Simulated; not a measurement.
Reactions of C2H6FNSi (`C=N[SiH](C)F`).

Isolated molecules relaxed with PBE0-D4/def2-TZVP; ΔE leaves out vibrations. CBS: MP2 limit from def2 TZ/QZ plus the TZ coupled-cluster correction, frozen cores. This one scheme is used for every species. DFT in def2-TZVPP. def2 core potentials past Kr. For Mo outer-core shells are correlated without core-valence functions, which leaves a few kJ/mol of doubt a bond. Each species was taken in one conformer, which may not be the lowest. Close contacts that the SMILES don't draw, and that count in the energies: Al···F 2.00 Å in `FC[S][AlH2]`.

| reaction | ωB97X-V (kcal/mol) | CCSD(T)/CBS(def2) (kcal/mol) |
| --- | --- | --- |
| `C=N[SiH](C)F` + `N[SiH](Cl)Cl` → `C[SiH](F)N[SiH](Cl)Cl` + `C=N` | -5.4 | -6.2 |
| `C=N[SiH](C)F` → `CN1[SiH2]C1F` | 78.0 | 83.3 |
| `C=N[SiH](C)F` + `C[S][AlH2]` → `C=N[SiH2]C` + `FC[S][AlH2]` | 52.8 | 55.2 |
| `C=N[SiH](C)F` + H₂O → `C=N[SiH](C)O` + H–F | 11.6 | 11.1 |
| `C=N[SiH](C)F` → `N=CC(F)[SiH3]` | 75.2 | 78.6 |
| `C=N[SiH](C)F` + `CC([SiH3])CCl` → `C=N[SiH](F)CCl` + `CC(C)[SiH3]` | 6.3 | 6.5 |
| `C=N[SiH](C)F` + `[O]=[Mo](=[O])([OH])[OH]` → `C[O][Mo](=[O])(=[O])[OH]` + `C=N[SiH2]F` | 22.7 | 23.5 |
| `C=N[SiH](C)F` + `C[SiH](S)Cl` → `C[SiH](F)S` + `C=N[SiH](C)Cl` | -0.9 | -0.9 |
| `C=N[SiH](C)F` + `N[SiH2]S[SiH3]` → `C[SiH](F)S[SiH3]` + `C=N[SiH2]N` | 1.9 | 1.9 |
| `C=N[SiH](C)F` + H₂ → `C=N[SiH2]C` + H–F | 32.6 | 31.8 |

Largest T1 diagnostic: 0.025, for `[O]=[Mo](=[O])([OH])[OH]`.

Wall times of runs on species here (2 to 14 atoms): PBE0-D4/def2-TZVPP single point (25 runs), 0.05 to 8 s each on 2 to 4 threads, plus one NVIDIA H100 GPU for one of the runs; PBE0-D4/def2-TZVP vibrational analysis (19 runs), 0.15 s to 2.7 min each on 2 to 4 threads. They ran on various AMD EPYC, Arm Neoverse and Intel Xeon processors (where recorded). Some hosts and some GPUs were shared, and the program was a development build.
